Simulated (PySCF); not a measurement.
Delta-SCF ions had no search for a lower state. Excitations are Tamm–Dancoff values on a coarser integration grid. The basis has no diffuse functions, so Rydberg states are missing or too high.

**C9H6O, SMILES `O=C1C=c2ccccc2=C1` (charge 0, multiplicity 1)**

All values below come from PBE-D3(BJ)/def2-TZVP // PBE-D3(BJ)/def2-SVP (PySCF 2.14.0).

```yaml
HOMO: -5.17 eV
dipole_moment: 3.97 D
HOMO–LUMO gap: 0.81 eV
LUMO: -4.36 eV
S1 excitation (TDA): 1.41 eV
S1 oscillator strength: 0.013
brightest of the four lowest singlets (TDA): 3.98 eV
T1 excitation (TDA): 0.50 eV
S1–T1 gap (TDA): 0.91 eV
vertical ionisation energy (Delta-SCF): 7.67 eV
adiabatic ionisation energy (no zero-point term): 7.60 eV
hole reorganisation energy (four-point): 16.6 kJ/mol
total_energy: -421.3840 Ha
cost: very roughly 13 core-minutes
```

Bonded distances (Å): O1–C2 1.223, C2–C3 1.511, C2–C10 1.511, C3–C4 1.366, C3–H11 1.096, C4–C5 1.446, C4–C9 1.518, C5–C6 1.369, C5–H12 1.100, C6–C7 1.461, C6–H13 1.101, C7–C8 1.369, C7–H14 1.101, C8–C9 1.446, C8–H15 1.100, C9–C10 1.366, C10–H16 1.096. Angles (°): O1–C2–C3 126.5, O1–C2–C10 126.5, C3–C2–C10 106.9, C2–C3–C4 107.1, C2–C3–H11 123.9, C4–C3–H11 129.0, C3–C4–C5 131.8, C3–C4–C9 109.4, C5–C4–C9 118.8, C4–C5–C6 119.3, C4–C5–H12 119.5, C6–C5–H12 121.2, C5–C6–C7 121.9, C5–C6–H13 119.9, C7–C6–H13 118.1, C6–C7–C8 121.9, C6–C7–H14 118.1, C8–C7–H14 119.9, C7–C8–C9 119.3, C7–C8–H15 121.2, C9–C8–H15 119.5, C4–C9–C8 118.8, C4–C9–C10 109.4, C8–C9–C10 131.8, C2–C10–C9 107.1, C2–C10–H16 123.9, C9–C10–H16 129.0.
